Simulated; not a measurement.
Consider the ligand exchange at a B–C bond: `BCO[SiH2][AlH2]` + CH₃NH₂ → `BNC` + `CO[SiH2][AlH2]`.

Isolated molecules relaxed with PBE0-D4/def2-TZVP; ΔE leaves out vibrations. CBS: MP2 limit from def2 TZ/QZ plus the TZ coupled-cluster correction, frozen cores. Functionals use def2-TZVPP. Each species was taken in one conformer, which may not be the lowest.

| level | ΔE (kJ/mol) | difference from CCSD(T)/CBS |
| --- | --- | --- |
| PBE-D4 | -162.6 | 0.9 |
| r2SCAN-D4 | -163.1 | 0.4 |
| PBE0-D4 | -161.7 | 1.8 |
| ωB97X-V | -160.9 | 2.6 |
| ωB97M-V | -162.8 | 0.7 |
| B2PLYP | -168.9 | -5.4 |
| PBE | -164.6 | -1.1 |
| r2SCAN | -163.8 | -0.3 |
| MP2/def2-TZVPP | -168.7 | -5.2 |
| CCSD/def2-TZVPP | -164.8 | -1.3 |
| CCSD(T)/def2-TZVPP | -166.0 | -2.5 |
| HF/def2-QZVPP | -162.1 | 1.4 |
| MP2/def2-QZVPP | -167.2 | -3.7 |
| SCS-MP2/def2-QZVPP | -166.6 | -3.1 |
| MP2/CBS(def2) | -166.2 | -2.7 |
| CCSD/CBS(def2) | -162.2 | 1.3 |
| CCSD(T)/CBS | -163.5 | 0 |

Largest T1 diagnostic among the species: 0.012.

In def2-TZVPP, CCSD(T) changes the Hartree–Fock value by −3.6 kJ/mol (the triples alone add −1.2 kJ/mol) and MP2 changes it by −6.4 kJ/mol. The D4 term adds +3.2 kJ/mol with B3LYP and +2.0 kJ/mol with PBE0; it sums over pairs of atoms, weighted by their polarisabilities, and B3LYP, whose exchange is more repulsive, gets the larger term.

B3LYP here is the variant with VWN-RPA as its local correlation; programs differ in this.

CCSD(T)/CBS has its own doubt, a few kJ/mol and more with outer-core shells, so smaller differences from it don't rank the levels.

Wall times of runs on species here (7 to 13 atoms): PBE-D4/def2-TZVPP single point (4 runs), 0.9 to 4 s each; r2SCAN-D4/def2-TZVPP single point (4 runs), 1.5 to 8.5 s each; MP2/def2-QZVPP single point (4 runs), 4.6 to 36 s each; CCSD(T)/def2-TZVPP single point (4 runs), 7 s to 9.1 min each. They ran on 2 to 4 threads of Arm Neoverse V1 or Arm Neoverse V2 (where recorded). Some hosts were shared, so the times are rough. The program was a development build.
